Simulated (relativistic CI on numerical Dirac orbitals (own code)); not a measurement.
## Charge states of curium

These numbers are calculated, not measured: Dirac-Coulomb-Breit CI, separate exchange-only KLI orbitals for each configuration, model QED, valence Slater integrals scaled by 0.9 (own radial code, finite nucleus).

Each species is treated in one configuration, given outside its closed core. Radial values are for the open shell of highest l, unscaled and averaged over j; ζ includes the Breit term. Labels give the leading LS character, summed over repeated terms.

| Ion | Configuration | Its lowest level | LS weight (%) | Next level | E (cm⁻¹) | ζ (cm⁻¹) | ⟨r⟩ (bohr) | ⟨r²⟩ (bohr²) |
| --- | --- | --- | --- | --- | --- | --- | --- | --- |
| Cm77+ | 3d | 2D_3/2 | 100 | 2D_5/2 | 2.089e+06 | 833800 | 0.1204 | 0.01674 |
| Cm78+ | 3s2 3p6 | 1S_0 | 100 |  |  |  |  |  |
| Cm79+ | 3s2 3p5 | 2P°_3/2 | 100 | 2P°_1/2 | 1.0261e+07 | 6.839e+06 | 0.1318 | 0.02027 |
| Cm80+ | 3s2 3p4 | 3P_2 | 67 | 1S_0 | 216750 | 6.897e+06 | 0.1313 | 0.02012 |
| Cm81+ | 3s2 3p3 | J = 3/2 (mixed) | 49 | 4S°_3/2 | 1.0271e+07 | 6.956e+06 | 0.1307 | 0.01997 |
| Cm82+ | 3s2 3p2 | ? | ? | ? | ? | ? | ? | ? |
| Cm83+ | 3s2 3p | 2P°_1/2 | 100 | 2P°_3/2 | 1.0613e+07 | 7.074e+06 | 0.1298 | 0.01966 |
| Cm84+ | 3s2 | 1S_0 | 100 |  |  |  |  |  |
| Cm85+ | 3s | 2S_1/2 | 100 |  |  |  | 0.1278 | 0.01882 |
| Cm86+ | 2s2 2p6 | 1S_0 | 100 |  |  |  |  |  |
| Cm87+ | 2s2 2p5 | 2P°_3/2 | 100 | 2P°_1/2 | 3.9067e+07 | 2.605e+07 | 0.04857 | 0.002925 |
| Cm88+ | 2s2 2p4 | 3P_2 | 67 | 1S_0 | 694830 | 2.633e+07 | 0.04832 | 0.002894 |
| Cm89+ | 2s2 2p3 | J = 3/2 (mixed) | 50 | 4S°_3/2 | 3.9431e+07 | 2.662e+07 | 0.04808 | 0.002864 |
| Cm90+ | 2s2 2p2 | 3P_0 | 67 | 3P_1 | 3.984e+07 | 2.692e+07 | 0.04784 | 0.002834 |
| Cm91+ | 2s2 2p | 2P°_1/2 | 100 | 2P°_3/2 | 4.0812e+07 | 2.721e+07 | 0.0476 | 0.002806 |
| Cm92+ | 2s2 | 1S_0 | 100 |  |  |  |  |  |
| Cm93+ | 2s | 2S_1/2 | 100 |  |  |  | 0.05087 | 0.003128 |
| Cm94+ | 1s2 | 1S_0 | 100 |  |  |  |  |  |

Problem. Fill in the row of Cm82+.

Solution. Its lowest level 3P_0; LS weight (%) 67; Next level 3P_1; E (cm⁻¹) 1.0376e+07; ζ (cm⁻¹) 7.015e+06; ⟨r⟩ (bohr) 0.1302; ⟨r²⟩ (bohr²) 0.01981.

Cost: 18 timed runs behind this took 0.05 to 0.07 s of wall time each (median 0.06 s), on one thread (processor not recorded).
